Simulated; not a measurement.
Reactions of C₄H₁₁Al (`CC[CH](C)[AlH2]`).

Isolated molecules relaxed with PBE0-D4/def2-TZVP; ΔE leaves out vibrations. CCSD(T)/CBS is the MP2 limit (def2-TZVPP, def2-QZVPP) plus CCSD(T) − MP2 in def2-TZVPP, frozen cores. This one scheme is used for every species. Functionals use def2-TZVPP. B3LYP here is the variant with VWN-RPA as its local correlation; programs differ in this. def2 core potentials past Kr. For Br, Hf outer-core shells are correlated without core-valence functions, which leaves a few kJ/mol of doubt a bond. Scalar relativity is left out up to krypton. One conformer a species, not always the lowest. Close contacts that the SMILES don't draw, and that count in the energies: H···Al 1.95 Å in `CB[NH][AlH2]`.

```csv
reaction,CCSD(T)/CBS(def2) (eV)
`CC[CH](C)[AlH2]` + `F[SiH2]CS` → `F[SiH2][CH2][AlH2]` + `CCC(C)S`,-0.61
`CC[CH](C)[AlH2]` + `CBN` → `CB[NH][AlH2]` + `CCCC`,?
`CC[CH](C)[AlH2]` + `CCNC` → `CC[N](C)[AlH2]` + `CCCC`,-1.23
`CC[CH](C)[AlH2]` + `C[N](C)[Hf]([OH])([Cl])[N](C)C` → `CC[O][Hf]([Cl])([N](C)C)[N](C)C` + `C[CH2][AlH2]`,0.26
`CC[CH](C)[AlH2]` + HBr → `CCC(C)Br` + `[AlH3]`,?
`CC[CH](C)[AlH2]` + `C[SiH2]F` → `F[SiH2][CH2][AlH2]` + `CCCC`,-0.40
`CC[CH](C)[AlH2]` + `C=C=C=N` → `C=C=C=[N][AlH2]` + `CCCC`,-1.45
`CC[CH](C)[AlH2]` + `Cl[SiH]1C[SiH2]N1` → `[AlH2][SiH]1C[SiH2]N1` + `CCC(C)Cl`,1.51
`CC[CH](C)[AlH2]` + `C[SiH2]BN` → `C[SiH2]B[NH][AlH2]` + `CCCC`,-1.01
`CC[CH](C)[AlH2]` + `C=C[SiH2]O[SiH3]` → `[AlH2][SiH2]O[SiH3]` + `C=CC(C)CC`,?
```

Fill in the missing values. (Best estimate.)

The calculation gave: `CC[CH](C)[AlH2]` + `CBN` → `CB[NH][AlH2]` + `CCCC`: -1.08 eV; `CC[CH](C)[AlH2]` + HBr → `CCC(C)Br` + `[AlH3]`: +0.12 eV; `CC[CH](C)[AlH2]` + `C=C[SiH2]O[SiH3]` → `[AlH2][SiH2]O[SiH3]` + `C=CC(C)CC`: +0.17 eV.

Largest T1 diagnostic: 0.016, for `C=C=C=[N][AlH2]`.

Wall-clock times of runs on species here (2 to 28 atoms): PBE0-D4/def2-TZVPP single point (26 runs), 0.35 to 10 s each on 2 to 11 threads, plus one NVIDIA H100 GPU for 4 of the runs; PBE0-D4/def2-TZVP vibrational analysis (19 runs), 3.5 s to 4.3 min each on 2 to 4 threads, plus one NVIDIA H100 GPU for one of the runs. They ran on various AMD EPYC, Arm Neoverse and Intel Xeon processors (where recorded). Some hosts and some GPUs were shared, so the times are rough. The program was a development build.
